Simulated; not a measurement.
System: SnBrCl, charge 0, singlet. SnBrCl (SMILES [Cl][Sn][Br]).
B3LYP-D3(BJ)/def2-TZVP minimum from the program:
```xyz
3

Sn     0.3046     0.2235     0.8162
Cl     1.0828     1.9084    -0.6872
Br    -0.9610    -1.2462    -0.8323
```
Charge 0, spin multiplicity 1.

Total energies in def2-SVP, 18 correlated electrons, 28 frozen orbitals. Radicals and triplets start from unrestricted determinants; spin-orbit coupling is neglected. Cores are frozen in correlated methods (noble-gas shells, and filled d and f shells in the p block). Past Kr the def2 sets carry scalar-relativistic core potentials. Spin-orbit terms, left out, reach several kcal/mol for Br and I, and more for heavier atoms.

```
method    program  energy (Eh)  minus CCSDT(Q) (mEh)
--------  -------  -----------  --------------------
HF        unnamed  -3244.92044                350.59
MP2       unnamed  -3245.23021                 40.82
CCSD      unnamed  -3245.26024                 10.79
CCSD(T)   unnamed  -3245.26927                  1.76
CCSDT(Q)  unnamed  -3245.27103                  0.00
```

Rough core times of the program's runs on a shared machine: CCSD(T) under 20 s, CCSDT(Q) 70 s.
